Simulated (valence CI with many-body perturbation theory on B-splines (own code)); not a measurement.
Results of a calculation; reference values are marked as such.
**Sensitivity of CI+MBPT for Og CXIII**

Level of theory: relativistic CI+MBPT: four valence electrons over a frozen Dirac-Fock core [He], radial functions for each j: 6 s, 6 p, 5 d, 3 f, 1 g, with the one-electron correlation potential Σ1, the two-electron term Σ2, the three-electron term Σ3, Breit, model QED; selected CI, second order for the rest, scaled by the run's own slope (own B-spline code, finite nucleus).

The last digits are not significant, and no measured levels were compared; by estimate large intervals hold to a few tenths of a per cent, small ones and those within an open d or f shell to about a per cent. The start configuration was taken from a lighter ion of the sequence.

The reference run has the lowest level (2s^2 2p1/2^2) J=0 and an ionisation energy of 61402.3 eV. Its largest variational space holds 7393 state functions.

Levels are named by their leading jj configuration (3d3/2^4 stands for four electrons in 3d with j = 3/2), which in mixed levels can hold well under half, so a name can repeat and another be missing. Letters in brackets count levels of one name in rising energy.

Changed runs:
A. core polarisation of operators on → off
B. correlating orbitals by l 3 3 3 2 1 → 2 3 2 0 0
C. lowest core n in screening and Σ2 1 → 2
D. start configuration 2s2 2p2 → 2s2 3p2 (bad on purpose)

Excitation energies of the reference run in Ry, and shifts in cm⁻¹:

| Level | Reference | A | B |
| --- | --- | --- | --- |
| (2s^2 2p1/2 2p3/2) J=1 | 1121.1 | 0 | -556 |
| (2s^2 2p1/2 2p3/2) J=2 | 1121.5 | 0 | +298 |
| (2s 2p1/2^2 2p3/2) J=2 | 1153.0 | 0 | -97 |
| (2s 2p1/2^2 2p3/2) J=1 | 1166.5 | 0 | +1152 |
| (2s^2 2p3/2^2) J=2 | 2256.3 | 0 | +262 |
| (2s^2 2p3/2^2) J=0 | 2266.1 | 0 | +1035 |
| (2s 2p1/2 2p3/2^2) J=2 [a] | 2274.6 | 0 | -1199 |
| (2s 2p1/2 2p3/2^2) J=3 | 2276.6 | 0 | +320 |
| (2s 2p1/2 2p3/2^2) J=0 | 2290.5 | 0 | +352 |
| (2s 2p1/2 2p3/2^2) J=2 [b] | 2292.6 | 0 | +1568 |
| (2s 2p1/2 2p3/2^2) J=1 [a] | 2293.0 | 0 | +1134 |
| (2s 2p1/2 2p3/2^2) J=1 [b] | 2293.1 | 0 | +942 |
| Ionisation energy (eV) | 61402.3 | 0 | -0.26 |

No effect on these energies: A.

Run C: It gave no result: the setting left no core shell for the response of the core. The program said: "need at least one array to concatenate".

Run D: It gave no result: the start configuration must fill the lowest shells above the core. The program said: "3p is not the lowest shell of its kind above the core".

Cost: 4 of the runs behind this (1 unconverged or failed) lasted 3.1 to 4.4 s of wall time each, on one thread of Arm Neoverse V2. The hosts were shared with other jobs.
